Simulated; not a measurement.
Reactions of `C[Se]B(C)F`.

Program: an electronic-structure code. Geometries: PBE0-D4/def2-TZVP. ΔE: electronic, gas phase. CCSD(T)/CBS is the MP2 limit (def2-TZVPP, def2-QZVPP) plus CCSD(T) − MP2 in def2-TZVPP, frozen cores. This one scheme is used for every species, atoms too. DFT in def2-TZVPP. No spin–orbit coupling; open shells (•) take unrestricted orbitals. Spin–orbit coupling would lower the free atoms: a little for B, C, F; clearly for Se. For Se outer-core shells are correlated without core-valence functions, so the limit isn't a true one: a few kJ/mol of doubt a bond, and 10 to 20 or more in all where bonds break to atoms. Scalar relativity is left out up to krypton. Each species was taken in one conformer, which may not be the lowest.

| reaction | PBE0-D4 (kJ/mol) |
| --- | --- |
| `C[Se]B(C)F` → `CB[Se]CF` | 214 |
| `C[Se]B(C)F` → B• + 2 C• + F• + 6 H• + Se• | 4263 |
| `C[Se]B(C)F` + `O[SiH2]F` → `C[Se][SiH](O)F` + `CBF` | 1 |
| `C[Se]B(C)F` + H–F → `C[Se]B(F)F` + CH₄ | -135 |
| `C[Se]B(C)F` + `O[SiH3]` → `CB(F)O[SiH3]` + `C[SeH]` | -72 |
| `C[Se]B(C)F` + `BB` → `B[Se]C` + `BB(C)F` | -5 |
| `C[Se]B(C)F` + `CC[Se][SiH2]C` → `C[SiH2][Se][Se]C` + `CCB(C)F` | -3 |
| `C[Se]B(C)F` + CH₃OH → `COC` + `CB(F)[SeH]` | 32 |
| `C[Se]B(C)F` + H₂ → `CB(F)[SeH]` + CH₄ | -75 |
| `C[Se]B(C)F` + `F[SiH2]P` → `CB(F)[SiH2]F` + `C[Se]P` | 98 |

(1) Give the CCSD(T)/CBS values in the same order. (An estimate is asked.)

Largest T1 diagnostic: 0.014, for B•.

Results:

(1) The program gave: 219, 4238, 3, -134, -75, -9, 3, 35, -72, 101 kJ/mol.

Wall-clock times of runs on species here (2 to 15 atoms): PBE0-D4/def2-TZVPP single point (24 runs), 0.05 to 8.5 s each on 2 to 4 threads, plus one NVIDIA H100 GPU for 2 of the runs; PBE0-D4/def2-TZVP vibrational analysis (20 runs), 0.15 s to 5.4 min each on 2 to 4 threads, plus one NVIDIA H100 GPU for one of the runs. They ran on various AMD EPYC, Arm Neoverse and Intel Xeon processors (where recorded). Some hosts and some GPUs were shared with other jobs. The program was a development build.
